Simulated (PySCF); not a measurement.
Species: C3H4ClOSi (doublet state).
Z-matrix (Å and degrees, GFN2-xTB geometry), rows numbered from 1:
```
C 
C   1  1.2930
Cl  2  1.7457  1  123.10
C   2  1.5072  1  125.80  3   179.97
O   4  1.1973  2  123.37  1     0.18
Si  4  1.9433  2  115.24  1  -179.82
H   1  1.0659  2  133.65  3  -179.98
H   6  1.4580  4  107.59  2    62.21
H   6  1.4617  4  102.95  2   179.90
H   6  1.4580  4  107.59  2   -62.42
```

The hyperfine couplings belong to this conformer and change with its torsions.

As a line formula: `[H]/[C]=C(/Cl)C(=O)[SiH3]` [radical].

Method: PySCF 2.14.0, UKS B3LYP, pcH-1 on C Cl H O Si, non-relativistic, mean-field spin-orbit, GIAO. The structure is a single GFN2-xTB conformer in the gas phase; no vibrational or solvent corrections. Couplings are sensitive to structure, and on GFN2-xTB geometries they can be far from those on DFT ones. Stability of the SCF solution: not tested.

Q: Where do the isotropic ENDOR lines of C1, C2, C4, H7, H8/H9/H10, Si6 and Cl3 fall at 3345.0 mT, to first order?

A: ν± = |νn ± a/2|, one line for each electron-spin manifold; νn = |g_N| × 7.62259 MHz/T × B.

| nuclei | isotope | g_N | νn (MHz) | a_iso (MHz) | lower line (MHz) | upper line (MHz) |
| --- | --- | --- | --- | --- | --- | --- |
| C1 | 13C | 1.4048 | 35.82 | 327.97 | 128.16 | 199.80 |
| C2 | 13C | 1.4048 | 35.82 | -42.04 | 14.80 | 56.84 |
| C4 | 13C | 1.4048 | 35.82 | 28.76 | 21.44 | 50.20 |
| H7 | 1H | 5.5857 | 142.42 | 26.59 | 129.13 | 155.72 |
| H8/H9/H10 | 1H | 5.5857 | 142.42 | 2.59 | 141.13 | 143.72 |
| Si6 | 29Si | -1.1106 | 28.32 | -27.91 | 14.36 | 42.27 |
| Cl3 | 35Cl | 0.5479 | 13.97 | 17.42 | 5.26 | 22.68 |

The rows for 13C and 29Si, of low natural abundance, apply to labelled samples.

Q: Which pairs are centred on the nuclear Larmor frequency, and which on half the coupling?

A: Centred on νn, since |a| < 2νn: C2, C4, H7, H8/H9/H10, Si6 and Cl3. Centred on |a|/2 and split by 2νn: C1.

Q: At what field would the lower line of C1 fall to zero frequency?

A: Where νn = |a|/2, that is B = 163.98 MHz/(1.4048 × 7.62259 MHz/T) = 15300 mT, as far as first order holds there.

Class means assume fast exchange of nuclei equivalent by connectivity; if that motion is slow, each nucleus keeps its own coupling. The three 1H nuclei of mean +2.6 MHz run from -0.6 to 9.0 MHz in the frozen geometry.

Main isotope only: 35Cl (natural samples also hold 24 % 37Cl, magnetic too, which adds its own pattern).

Run time: the PySCF run behind this (10 atoms in its input) took 69 s on one thread of Arm Neoverse N1, with a peak memory of 0.71 GiB. The host was shared with other jobs, which can slow a run.
